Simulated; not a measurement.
Basis-set extrapolation for C₂H₄AlCl, SMILES `C=[CH][AlH][Cl]` (PBE0-D4/def2-TZVP geometry, frozen core). Multiplicity 1, RHF reference.

|  | def2-TZVPP | def2-QZVPP |
| --- | --- | --- |
| HF | -779.584608 | -779.607833 |
| MP2 correlation | -0.584736 | -0.631166 |
| CCSD(T) correlation | -0.656330 | not run |

Energies in hartree. Use E(X) = E(∞) + A·exp(−7.88·√X) for Hartree–Fock and E(X) = E(∞) + B·X^(−2.97) for correlation, with X = 3 and 4, and add CCSD(T) minus MP2 of the smaller set to the MP2 limit.

Task: What is the CCSD(T) energy at the basis-set limit?

Result: HF limit: -779.607833 + (-0.023225) × 0.13774 = -779.61103. MP2 limit: -0.631166 + (-0.046430) × 0.74074 = -0.66556. Higher-order term: -0.656330 − (-0.584736) = -0.07159. Total: -780.34818 hartree, 2.92 eV below CCSD(T)/def2-TZVPP.

Wall-clock times of runs on this molecule (8 atoms): PBE0-D4/def2-TZVPP single point, 3.5 s; PBE0-D4/def2-TZVP vibrational analysis, 2.1 min. They ran on 2 threads (processor not recorded). The program was a development build.
